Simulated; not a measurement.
Spin states of WF4(OH) ([OH][W]([F])([F])([F])[F]). Each multiplicity (2, 4) was relaxed separately from this start (or a copy with other small noise):

```xyz
7

W     -0.0109    -0.3681    -0.0254
F      1.5637    -1.2491    -0.4271
F     -1.1880     0.2506     1.3667
F     -1.6677     0.1852    -1.0144
F     -0.7412    -2.0512    -0.1078
O      0.8210     1.1738     0.0516
H      1.2230     2.0588     0.1565
```

Charge 0. Energies are electronic, without zero-point terms. Only these multiplicities were tried. The multiplicity alone is fixed; the spatial state is the one that the search reached.

Question: Which multiplicity is lowest with PBE0/def2-TZVP with def2 ECPs (unrestricted), and by how much?

Answer: Doublet < quartet. The doublet lies lowest; the quartet follows 115.6 kcal/mol above it.

| state | ΔE (kcal/mol) | <S²> | point group | bonding | Hessian |
|---|---|---|---|---|---|
| doublet | 0.0 | 0.75 | Cs | same bonds, distorted trigonal bipyramidal, trans F/F | minimum |
| quartet | 115.6 | 3.76 | C1 | same bonds to W plus a close F3···F4 contact, five-coordinate with largest angles of 171° and 158°, trans F/F, F/O | minimum |

- doublet: distances W1–F2 1.902 Å, W1–F3 1.882 Å, W1–F4 1.829 Å, W1–F5 1.830 Å, W1–O6 1.854 Å; angles at W1 85, 90, 90, 90, 90, 96, 112, 112, 136, 179°.
- quartet: distances W1–F2 1.828 Å, W1–F3 2.014 Å, W1–F4 2.061 Å, W1–F5 1.903 Å, W1–O6 1.898 Å; angles at W1 56, 84, 87, 88, 90, 92, 96, 145, 158, 171°. W(V) is d¹, so a quartet needs an electron taken out of a ligand-based orbital; the 56° angle is F3–W1–F4, the two fluorines with lengthened bonds, which have drawn close together.

Spin–orbit coupling is left out, which matters for heavy atoms.
